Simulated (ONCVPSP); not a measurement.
## Building the ONCV potential for actinium (PBE, scalar-relativistic).

ONCVPSP 4.0.1 was run on this input:

```
# ATOM AND REFERENCE CONFIGURATION
# atsym  z   nc   nv     iexc    psfile
  Ac 89.00   13    3        4      upf
#
#   n    l    f
    1    0    2.00
    2    0    2.00
    2    1    6.00
    3    0    2.00
    3    1    6.00
    3    2   10.00
    4    0    2.00
    4    1    6.00
    4    2   10.00
    4    3   14.00
    5    0    2.00
    5    1    6.00
    5    2   10.00
    6    0    2.00
    6    1    6.00
    6    2    1.00
#
# PSEUDOPOTENTIAL AND OPTIMIZATION
# lmax
    3
#
#   l,   rc,      ep,       ncon, nbas, qcut
    0    2.35    0.00    4    8    6.60
    1    2.85    0.00    4    7    3.90
    2    4.00    0.00    4    9    4.10
    3    3.70    0.07    5    8    3.00
#
# LOCAL POTENTIAL
# lloc, lpopt,  rc(5),   dvloc0
    0    5    2.35    0.00
#
# VANDERBILT-KLEINMAN-BYLANDER PROJECTORs
# l, nproj, debl
    0    0    0.90
    1    2    2.40
    2    1    1.50
    3    2    1.70
#
# MODEL CORE CHARGE
# icmod, fcfact, rcfact
    3    4.50    1.60
#
# LOG DERIVATIVE ANALYSIS
# epsh1, epsh2, depsh
   -3.00    5.00    0.02
#
# OUTPUT GRID
# rlmax, drl
    6.00    0.01
#
# TEST CONFIGURATIONS
# ncnf
    4
# nvcnf
#   n    l    f
    4
    6    0    2.00
    6    1    6.00
    6    2    1.00
    7    0    2.00
#
    4
    6    0    2.00
    6    1    6.00
    6    2    1.00
    7    0    1.00
#
    3
    6    0    2.00
    6    1    6.00
    6    2    0.00
#
    4
    6    0    2.00
    6    1    6.00
    6    2    1.00
    5    3    1.00
#
```

Command:

```bash
oncvpsp.x < Ac.dat > Ac.out
```

Resulting log (shortened: citation, most of the input echo, consistency checks and plot data are left out):

```
ONCVPSP  (Optimized Norm-Conservinng Vanderbilt PSeudopotential)
scalar-relativistic version 4.0.1

#   n    l    f        energy (Ha)
    1    0    2.00    -3.9372257E+03
    2    0    2.00    -7.2721147E+02
    2    1    6.00    -6.1042774E+02
    3    0    2.00    -1.8169177E+02
    3    1    6.00    -1.4900320E+02
    3    2   10.00    -1.1927572E+02
    4    0    2.00    -4.5495920E+01
    4    1    6.00    -3.4809760E+01
    4    2   10.00    -2.3588855E+01
    4    3   14.00    -1.1517251E+01
    5    0    2.00    -1.0120848E+01
    5    1    6.00    -6.8993192E+00
    5    2   10.00    -3.4069754E+00
    6    0    2.00    -1.9505092E+00
    6    1    6.00    -1.1938886E+00
    6    2    1.00    -4.9092224E-01

Reference configufation results
  iterations    21
  all-electron total energy (Ha)   -2.57032332D+04

Begin loop to  construct optimized pseudo wave functions
and semi-local pseudopoentials for all angular momenta

Calculating optimized projector #   1

 for l=   0

    Fraction of norm inside rc  0.920706
    Optimizing pswf for qcut=   6.60 a_B^-1,  ecut=  21.81 Ha
    Residual kinetic energy error=  2.23D-08 Ha
 ERROR pspot:  first pseudo wave function has node,          program will stop
 ERROR pspot: try changing psp parameters for this l
```

The run stopped because the optimised pseudo-wave of the first projector has a node, so the radial equation cannot be inverted for a potential.

The run took about 0.28 s on one core of a shared server CPU.
